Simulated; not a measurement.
Reactions of CH7BClNSi, SMILES `BN(C)[SiH2]Cl`.

Gas-phase electronic energies from the program, PBE0-D4/def2-TZVP geometries. CCSD(T)/CBS adds triple-zeta CCSD(T) − MP2 to the extrapolated MP2 energy (def2 sets, frozen cores). This one scheme is used for every species. For Ge outer-core shells are correlated without core-valence functions, which leaves a few kJ/mol of doubt a bond. Scalar relativity is left out up to krypton. One conformer a species, not always the lowest. Close contacts that the SMILES don't draw, and that count in the energies: O···B 1.68 Å in `BCO`.

```
                                                                      reaction  CCSD/CBS(def2) (kJ/mol)
                               `BN(C)[SiH2]Cl` + `CCO` → `CCO[SiH2]Cl` + `BNC`                      -60
                       `BN(C)[SiH2]Cl` + `NB(F)F` → `BN(C)[SiH2]N` + `FB(F)Cl`                       91
                 `BN(C)[SiH2]Cl` + `CCN[SiH3]` → `BN([SiH3])CC` + `CN[SiH2]Cl`                       -7
`BN(C)[SiH2]Cl` + `[CH3][Al]([OH])[OH]` → `C[O][Al]([CH3])[OH]` + `BN[SiH2]Cl`                       28
               `BN(C)[SiH2]Cl` + `F/C=C(\F)Cl` → `BN(C)[SiH2]F` + `FC=C(Cl)Cl`                      -64
             `BN(C)[SiH2]Cl` + `O[CH2][GeH3]` → `BO[CH2][GeH3]` + `CN[SiH2]Cl`                      -13
                 `BN(C)[SiH2]Cl` + `OC[SiH2]F` → `BCO` + `CN([SiH2]F)[SiH2]Cl`                       53
    `BN(C)[SiH2]Cl` + `[SiH3][NH][GeH3]` → `[SiH3]N[SiH2]Cl` + `B[N](C)[GeH3]`                      -14
                                   `BN(C)[SiH2]Cl` + H–F → `F[SiH2]Cl` + `BNC`                      -91
     `BN(C)[SiH2]Cl` + `[SiH3]N[SiH2]Cl` → `BN[SiH3]` + `CN([SiH2]Cl)[SiH2]Cl`                        5
```

**Question.** Give the CCSD(T)/CBS values in the same order. (An estimate is asked.)

**Answer.** The program gave: -58, 89, -8, 30, -64, -11, 49, -14, -87, 5 kJ/mol.

Largest T1 diagnostic: 0.013, for `BO[CH2][GeH3]`.

Wall times of runs on species here (2 to 15 atoms): PBE0-D4/def2-TZVP relaxation (28 runs), 0.76 s to 2.9 min each on 2 to 4 threads, plus one NVIDIA H100 GPU for 3 of the runs; PBE0-D4/def2-TZVP vibrational analysis (23 runs), 1.2 s to 7.2 min each on 2 to 4 threads, plus one NVIDIA H100 GPU for one of the runs. They ran on various AMD EPYC, Arm Neoverse and Intel Xeon processors (where recorded). Some hosts and some GPUs were shared, and the program was a development build.
